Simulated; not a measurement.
Reactions of C8H18O (`CCCCCCCCO`).

Gas-phase electronic energies from the program, PBE0-D4/def2-TZVP geometries. CBS: MP2 limit from def2 TZ/QZ plus the TZ coupled-cluster correction, frozen cores. This one scheme is used for every species, atoms too. DFT in def2-TZVPP. B3LYP here is the variant with VWN-RPA as its local correlation; programs differ in this. Open shells (•) are unrestricted, without spin–orbit coupling. Spin–orbit coupling would lower the free atoms: a little for C, O. Each species was taken in one conformer, which may not be the lowest.

```json
{"reaction": "`CCCCCCCCO` + H₂ → `CCCCCO` + `CCC`", "B3LYP-D4 (kJ/mol)": "-75", "ωB97M-V (kJ/mol)": "-71", "CCSD(T)/CBS(def2) (kJ/mol)": "-68"}
{"reaction": "`CCCCCCCCO` + `NC(O)(F)F` → `CNC(O)(F)F` + `CCCCCCCO`", "B3LYP-D4 (kJ/mol)": "17", "ωB97M-V (kJ/mol)": "19", "CCSD(T)/CBS(def2) (kJ/mol)": "19"}
{"reaction": "`CCCCCCCCO` + CH₃OH → `COCCO` + `CCCCCC`", "B3LYP-D4 (kJ/mol)": "6", "ωB97M-V (kJ/mol)": "10", "CCSD(T)/CBS(def2) (kJ/mol)": "15"}
{"reaction": "`CCCCCCCCO` → 8 C• + 18 H• + O•", "B3LYP-D4 (kJ/mol)": "10767", "ωB97M-V (kJ/mol)": "10795", "CCSD(T)/CBS(def2) (kJ/mol)": "10770"}
{"reaction": "`CCCCCCCCO` + `CCCCC` → `CCCCCCCCCCO` + `CCC`", "B3LYP-D4 (kJ/mol)": "-7", "ωB97M-V (kJ/mol)": "-8", "CCSD(T)/CBS(def2) (kJ/mol)": "-8"}
{"reaction": "`CCCCCCCCO` + `BO` → `BOCCO` + `CCCCCC`", "B3LYP-D4 (kJ/mol)": "27", "ωB97M-V (kJ/mol)": "34", "CCSD(T)/CBS(def2) (kJ/mol)": "36"}
{"reaction": "`CCCCCCCCO` + H₂ → `CCCCO` + `CCCC`", "B3LYP-D4 (kJ/mol)": "-76", "ωB97M-V (kJ/mol)": "-72", "CCSD(T)/CBS(def2) (kJ/mol)": "-70"}
{"reaction": "`CCCCCCCCO` + CH₃OH → `CCCCOC` + `CCCCO`", "B3LYP-D4 (kJ/mol)": "8", "ωB97M-V (kJ/mol)": "13", "CCSD(T)/CBS(def2) (kJ/mol)": "17"}
{"reaction": "`CCCCCCCCO` + `CBO` → `CBOCO` + `CCCCCCC`", "B3LYP-D4 (kJ/mol)": "1", "ωB97M-V (kJ/mol)": "6", "CCSD(T)/CBS(def2) (kJ/mol)": "9"}
{"reaction": "`CCCCCCCCO` + H₂ → `CCCCCC` + `CCO`", "B3LYP-D4 (kJ/mol)": "-72", "ωB97M-V (kJ/mol)": "-68", "CCSD(T)/CBS(def2) (kJ/mol)": "-66"}
```

Largest T1 diagnostic: 0.014, for `BO`.

Wall times of runs on species here (2 to 33 atoms): PBE0-D4/def2-TZVPP single point (21 runs), 0.05 to 9 s each on 2 to 10 threads, plus one NVIDIA H100 GPU for 8 of the runs; B97M-V/def2-TZVPP single point (17 runs), 0.15 to 11 s each on 2 to 10 threads, plus one NVIDIA H100 GPU for 6 of the runs; PBE0-D4/def2-TZVP relaxation (21 runs), 0.15 to 93 s each on 2 to 10 threads, plus one NVIDIA H100 GPU for 9 of the runs; PBE0-D4/def2-TZVP vibrational analysis (11 runs), 0.15 s to 3.7 min each on 2 to 4 threads. They ran on AMD EPYC 7R13 or Arm Neoverse V1 (where recorded). Some hosts and some GPUs were shared, so the times are rough. The program was a development build.
